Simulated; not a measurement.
Reaction (cleavage of the Ge–Si bond): `[GeH3][SiH2][SiH2][SiH2][GeH3]` + `CCN` → `CC[NH][GeH3]` + `[SiH3][SiH2][SiH2][GeH3]`

Computed with an electronic-structure code on PBE0-D4/def2-TZVP structures; ΔE is electronic, products minus reactants. CCSD(T)/CBS adds triple-zeta CCSD(T) − MP2 to the extrapolated MP2 energy (def2 sets, frozen cores). DFT in def2-TZVPP. For Ge outer-core shells are correlated without core-valence functions, which leaves a few kJ/mol of doubt a bond. Scalar relativity is left out up to krypton. Each species was taken in one conformer, which may not be the lowest.

`[GeH3][SiH2][SiH2][SiH2][GeH3]`:

Cartesian coordinates in Å:
```
Ge 0.003 -1.048 -2.440
Si 1.514 -1.109 -0.602
Si 0.315 -1.265 1.398
Si -1.336 0.390 1.391
Ge -0.362 2.493 0.849
H 0.755 -0.998 -3.781
H -0.898 -2.295 -2.432
H -0.897 0.195 -2.341
H 2.312 0.149 -0.594
H 2.452 -2.256 -0.760
H -0.303 -2.616 1.508
H 1.220 -1.065 2.565
H -2.019 0.477 2.711
H -2.355 0.052 0.359
H 0.748 2.843 1.854
H -1.412 3.617 0.870
H 0.263 2.438 -0.556
```

`CCN`:

```xyz
10

C    -0.646   -0.854    0.066
C     0.020    0.454    0.467
N     0.997    0.979   -0.472
H    -1.366   -1.184    0.821
H     0.096   -1.648   -0.059
H    -1.181   -0.745   -0.882
H     0.518    0.331    1.434
H    -0.744    1.224    0.620
H     0.567    1.136   -1.376
H     1.740    0.306   -0.619
```

`CC[NH][GeH3]`:

Cartesian coordinates in Å:
```
C 0.981 -1.151 1.331
C 0.641 0.022 0.434
N -0.644 -0.170 -0.218
Ge -1.125 0.995 -1.556
H 0.243 -1.255 2.132
H 1.960 -1.017 1.798
H 0.990 -2.081 0.759
H 1.404 0.112 -0.348
H 0.691 0.954 1.020
H -1.380 -0.314 0.461
H -2.543 0.610 -2.004
H -0.109 0.817 -2.696
H -1.108 2.479 -1.112
```

`[SiH3][SiH2][SiH2][GeH3]`:

Cartesian coordinates in Å:
```
Si -0.705 -0.849 2.085
Si -1.374 0.737 0.504
Si 0.444 1.314 -0.847
Ge 1.379 -0.647 -1.819
H 0.404 -0.303 2.913
H -1.831 -1.227 2.982
H -0.218 -2.071 1.389
H -1.926 1.941 1.188
H -2.446 0.155 -0.352
H 1.483 1.987 -0.018
H 0.026 2.255 -1.924
H 1.963 -1.553 -0.721
H 2.503 -0.298 -2.809
H 0.296 -1.440 -2.570
```

| species | LC-ωPBE energy (Eh) |
| --- | --- |
| `[GeH3][SiH2][SiH2][SiH2][GeH3]` | -5028.91336 |
| `CCN` | -135.15017 |
| `CC[NH][GeH3]` | -2213.08182 |
| `[SiH3][SiH2][SiH2][GeH3]` | -2950.97130 |

**Question.** Work out ΔE.

**Answer.** ΔE = (-2213.08182) + (-2950.97130) − (-5028.91336) − (-135.15017) = 0.01041 Eh = +0.28 eV. CCSD(T)/CBS gives +0.28 eV.

Largest T1 diagnostic among the species: 0.013.

In def2-TZVPP, CCSD(T) changes the Hartree–Fock value by +0.17 eV (the triples alone add +0.02 eV) and MP2 changes it by +0.14 eV. Leaving LDA and LC-ωPBE aside and taking each functional with its dispersion term where it has one, the values, not all of them listed here, spread over 0.20 eV, from B2PLYP to PBE-D4. From BLYP to BHLYP (50 % exact exchange), in def2-TZVPP and without D4, ΔE moves by −0.04 eV.

Wall-clock times of runs on species here (10 to 17 atoms): PBE-D4/def2-TZVPP single point (4 runs), 1.2 to 5.5 s each on 2 to 8 threads, plus one NVIDIA H100 GPU for one of the runs; LC-wPBE/def2-TZVPP single point (2 runs), 2.8 to 4 s each on 2 to 8 threads; PBE0-D4/def2-TZVPP single point (4 runs), 1.2 to 5.5 s each on 2 to 8 threads, plus one NVIDIA H100 GPU for one of the runs; PBE0-D4/def2-TZVP relaxation (4 runs), 7.5 to 27 s each on 2 to 8 threads, plus one NVIDIA H100 GPU for 2 of the runs; CCSD(T)/def2-TZVPP single point (4 runs), 6 s to 4.2 min each on 2 to 8 threads, plus one NVIDIA H100 GPU for 2 of the runs; PBE0-D4/def2-TZVP vibrational analysis (3 runs), 47 s to 2.9 min each on 2 to 8 threads, plus one NVIDIA H100 GPU for one of the runs. They ran on AMD EPYC 7R13 or Arm Neoverse V1 (where recorded). Some hosts and some GPUs were shared, and the program was a development build.
